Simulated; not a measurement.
Results of a calculation; reference values are marked as such.
All-electron atom: the dubnium ion Db+ in [Rn] 5f14 6d2 7s2. Code: a radial shooting solver on a logarithmic mesh with Libxc functionals. Model: Dirac Kohn-Sham, PBE, spin-unpolarised, spherical densities, finite nucleus; open shells fill j = l - 1/2 first; Fermi nuclear charge, rms radius 5.95 fm (estimated from 0.836 A^(1/3) + 0.57 fm).

Normalised radial functions P(r) = r R(r) (large component), r in bohr:

r,5f5/2,5f7/2
0.001427,0.0000,0.0000
0.002288,0.0000,0.0000
0.003667,0.0000,0.0000
0.00588,0.0001,0.0000
0.009351,0.0003,0.0002
0.01499,0.0017,0.0013
0.02403,0.0080,0.0065
0.03853,0.0341,0.0297
0.06177,0.1235,0.1120
0.09904,0.3412,0.3198
0.1575,0.6069,0.5867
0.2525,0.4671,0.4776
0.4048,-0.4119,-0.3663
0.649,-1.1409,-1.1118
1.041,-0.9040,-0.9172
1.655,-0.3656,-0.3899
2.653,-0.0757,-0.0875
4.253,-0.0064,-0.0085
6.819,-0.0001,-0.0002

5f5/2: eigenvalue -33.171 eV, 1 radial node at r = 0.335 bohr, <r> = 0.888 bohr, 90 % of the charge inside 1.38 bohr. 5f7/2: eigenvalue -29.839 eV, 1 radial node at r = 0.341 bohr, <r> = 0.914 bohr, 90 % of the charge inside 1.43 bohr.

Timing: the run behind this took 0.21 s on one thread (processor not recorded).
